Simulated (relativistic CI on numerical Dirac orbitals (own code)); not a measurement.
Energy levels of Bk⁵⁹⁺

These numbers are calculated, not measured: Dirac-Coulomb-Breit CI, KLI orbitals optimised for each configuration, model QED (radiative potential, 1s self-energy scaled to tabulated hydrogen-like ionisation energies), unscaled Slater integrals (own radial code, finite nucleus).

Configuration list (outside the closed core [Ar] 3d10): 4s2 4p6 4d2, 4s2 4p6 4d 4f, 4s2 4p5 4d3, 4s2 4p5 4d2 4f, 4s 4p6 4d3, 4s 4p6 4d2 4f, 4s2 4p6 4f 5s, 4s2 4p6 4d 5s, 4s2 4p6 4d 5p, 4s2 4p6 4d 5d, 4s2 4p5 4d2 5s, 4s2 4p6 4d 5f, 4s2 4p6 4d 5g, 4s2 4p6 5s 5p, 4s 4p6 4d2 5s, 4s2 4p6 4d 6s, 4s2 4p6 4d 6d, 4s2 4p6 4d 6g, 4s2 4p6 4f2, 4s2 4p5 4f3, 4s 4p6 4f3, 4p6 4d4, 4p5 4d5, 4p5 4d4 4f, 4s2 4p6 4f 5p, 4s2 4p5 4f2 5p, 4s 4p6 4f2 5p, 4s2 4p6 5s2, 4s2 4p5 4f 5s2, 4s 4p6 4f 5s2, 4s2 4p6 5p2, 4s2 4p5 4f 5p2, 4s 4p6 4f 5p2, 4p6 4d3 5s, 4p5 4d4 5s, 4p5 4d3 4f 5s, 4s 4p6 4d 5s2, 4s 4p5 4d 4f 5s2, 4p6 4d 4f 5s2. Double excitations out of closed p, d and f shells are left out; levels of such configurations are missing from the list, as are those of other unlisted configurations, and high levels can miss mixing partners. These lack a partner that the ground configuration has and come out too high: 4s2 4p5 4d2 5s, 4s 4p6 4d2 5s.

The lowest level is 4s2 4p6 4d2 3F_2, with 70 % of that term; Hund's rules for 4s2 4p6 4d2 give 3F with J = 2, in agreement.

| No. | Configuration | Term | J | E (10³ cm⁻¹) | % | Landé g | Lifetime (s) |
| --- | --- | --- | --- | --- | --- | --- | --- |
| 1 | 4s2 4p6 4d2 | 3F | 2 | 0.0 | 70 | 0.774 |  |
| 2 | 4s2 4p6 4d2 | 3P | 0 | 110.4 | 66 |  | 1.00e-01 |
| 3 | 4s2 4p6 4d2 | 3F | 3 | 616.0 | 100 | 1.074 | 2.38e-07 |
| 4 | 4s2 4p6 4d2 | 3P | 2 | 663.4 | 50 | 1.165 | 5.12e-07 |
| 5 | 4s2 4p6 4d2 | 3P | 1 | 682.4 | 99 | 1.493 | 4.03e-07 |
| 6 | 4s2 4p6 4d2 | 1G | 4 | 683.0 | 75 | 1.053 | 1.91e-04 |
| 7 | 4s2 4p6 4d2 | 3F | 4 | 1270.1 | 75 | 1.179 | 1.83e-07 |
| 8 | 4s2 4p6 4d2 | 1D | 2 | 1309.5 | 47 | 1.200 | 1.76e-07 |
| 9 | 4s2 4p6 4d2 | 1S | 0 | 1424.8 | 66 |  | 1.35e-07 |
| 10 | 4p5 4d3(2D) | 3D° | 2 | 2001.9 | 28 | 1.086 | 4.98e-11 |
| 11 | 4p5 4d3(4F) | 5D° | 1 | 2035.1 | 25 | 1.025 | 3.12e-11 |
| 12 | 4p5 4d3(2D) | 3P° | 0 | 2045.9 | 49 |  | 5.98e-09 |
| 13 | 4p5 4d3(2D) | 3F° | 3 | 2060.6 | 26 | 1.060 | 1.07e-10 |
| 14 | 4p5 4d3(4F) | 5F° | 3 | 2563.5 | 37 | 1.268 | 7.46e-11 |
| 15 | 4p5 4d3(4P) | 5S° | 2 | 2595.1 | 26 | 1.502 | 6.09e-11 |
| 16 | 4p5 4d3(4F) | 5G° | 4 | 2598.0 | 31 | 1.185 | 1.29e-10 |
| 17 | 4p5 4d3(4F) | 5D° | 2 | 2625.6 | 38 | 1.103 | 3.09e-11 |
| 18 | 4p5 4d3(4F) | 5D° | 1 | 2630.5 | 40 | 1.001 | 4.48e-11 |
| 19 | 4p5 4d3(2F) | 3G° | 5 | 2642.5 | 33 | 1.137 | 6.12e-11 |
| 20 | 4p5 4d3(4F) | 5D° | 0 | 2644.4 | 40 |  | 5.07e-11 |
| 21 | 4p5 4d3(4F) | 3G° | 3 | 2647.1 | 44 | 1.027 | 5.17e-11 |
| 22 | 4p5 4d3(2G) | 3F° | 4 | 2647.4 | 29 | 1.076 | 7.19e-11 |
| 23 | 4p5 4d3(2G) | 3H° | 6 | 2648.9 | 42 | 1.104 | 7.91e-03 |
| 24 | 4p5 4d3(4F) | 3G° | 4 | 2688.2 | 34 | 1.091 | 1.35e-10 |
| 25 | 4p5 4d3(4P) | 3D° | 2 | 2695.4 | 33 | 1.201 | 6.48e-11 |
| 26 | 4p5 4d3(2P) | 3S° | 1 | 2696.6 | 32 | 1.613 | 2.76e-11 |
| 27 | 4p5 4d3(4F) | 3G° | 3 | 2705.6 | 27 | 1.135 | 4.12e-11 |
| 28 | 4p5 4d3(2G) | 1H° | 5 | 2738.1 | 31 | 1.067 | 1.54e-10 |
| 29 | 4p5 4d3(2H) | 3G° | 3 | 2765.5 | 43 | 0.847 | 2.06e-12 |
| 30 | 4p5 4d3(2D) | 3F° | 4 | 2781.5 | 41 | 1.195 | 2.48e-10 |
| 31 | 4p5 4d3(2D) | 3P° | 2 | 2797.4 | 24 | 1.137 | 5.24e-12 |
| 32 | 4p5 4d3(4F) | 3F° | 2 | 2820.9 | 27 | 0.923 | 1.77e-12 |
| 33 | 4p5 4d3(2D) | 3D° | 3 | 2858.8 | 45 | 1.233 | 8.73e-11 |
| 34 | 4p5 4d3(2F) | 3D° | 1 | 2909.0 | 25 | 0.918 | 1.06e-12 |
| 35 | 4p5 4d3(4P) | 3D° | 1 | 2914.0 | 43 | 0.751 | 4.80e-13 |
| 36 | 4s2 4p6 4d 4f | 3H° | 4 | 2970.4 | 80 | 0.836 | 5.18e-10 |
| 37 | 4s2 4p6 4d 4f | 3F° | 2 | 3130.4 | 38 | 0.812 | 3.10e-13 |
| 38 | 4s2 4p6 4d 4f | 3G° | 4 | 3157.0 | 33 | 1.091 | 2.30e-11 |
| 39 | 4s2 4p6 4d 4f | 3F° | 3 | 3179.6 | 34 | 1.163 | 1.26e-11 |
| 40 | 4p5 4d3(4F) | 5F° | 4 | 3189.2 | 32 | 1.252 | 1.10e-10 |
| 41 | 4p5 4d3(4P) | 5S° | 2 | 3190.8 | 20 | 1.388 | 4.43e-11 |
| 42 | 4s2 4p6 4d 4f | 3H° | 5 | 3200.3 | 27 | 1.107 | 6.31e-11 |
| 43 | 4p5 4d3(4F) | 5G° | 5 | 3230.8 | 26 | 1.181 | 3.39e-11 |
| 44 | 4p5 4d3(4F) | 3D° | 2 | 3236.8 | 31 | 1.121 | 7.39e-11 |
| 45 | 4p5 4d3(4F) | 5G° | 6 | 3244.9 | 49 | 1.179 | 2.52e-07 |

Energies count from the lowest computed level; ° marks odd parity; lifetimes are radiative, by E1, M1, E2, M2, E3 decay to levels of this space only. Percentages are summed over parent terms; the parents shown are those of the largest component, closed shells are left out there.

The mean weight of the leading LS term, summed over parents, in these 45 levels is 42 %, and that of the leading jj configuration (from the same eigenvectors) 91 %, so jj coupling describes them better and the LS labels are nominal.

At this charge energies of transitions that change n are usually good to better than 1 %, and those within a shell (Δn = 0) to a few per cent.

LS names give the leading component of a level, which can be under half, so a name can repeat, a term be missing and a line seem to break the LS rules.

The calculation behind this took 15 s on one thread of Arm Neoverse V1. The host was shared with other jobs, which can slow a run.
